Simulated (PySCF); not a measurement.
Geometries of 2 isomers of C2H2BCl2 (doublet state), from PBE0-D3(BJ)/def2-SVP geometry optimisation, gas phase in PySCF 2.14.0. One conformer each, no zero-point energy, no frequencies.

Problem. Which is lower in electronic energy at this level?
A.
```xyz
7
angstrom
C      1.370   -0.458   -0.426
C      0.434    0.261    0.167
B     -1.079   -0.036    0.016
Cl    -1.667   -1.357   -0.971
Cl    -2.245    0.971    0.855
H      2.459   -0.484   -0.497
H      0.734    1.113    0.802
```
B.
```xyz
7
angstrom
C     -1.455   -0.008    0.197
C     -0.166    0.002    0.017
B      1.311    0.011   -0.190
Cl     2.272   -1.402    0.223
Cl     2.105    1.431   -0.854
H     -1.913    0.320    1.142
H     -2.147   -0.344   -0.590
```

Solution. B. That is `C=[C]B(Cl)Cl` [radical], 11.3 kcal/mol below the other.

```json
{"SMILES": "C=[C]B(Cl)Cl", "atoms numbered as above": "[CH2:1]=[C:2][B:3]([Cl:4])[Cl:5]", "E (Eh)": "-1021.88431", "relative (kcal/mol)": "0.0", "relative (kJ/mol)": "0.0", "dipole (D)": "2.21", "⟨S²⟩": "0.759"}
{"SMILES": "[H]/[C]=C/B(Cl)Cl", "atoms numbered as above": "[H]/[C:1]=[CH:2]/[B:3]([Cl:4])[Cl:5]", "E (Eh)": "-1021.86633", "relative (kcal/mol)": "11.3", "relative (kJ/mol)": "47.2", "dipole (D)": "2.07", "⟨S²⟩": "0.768"}
```

Cost: of two timed runs behind this (PBE0-D3(BJ)/def2-SVP geometry optimisation; inputs of 7 atoms), the shorter took 16 s of wall time and the longer 20 s, on one thread (processor not recorded).
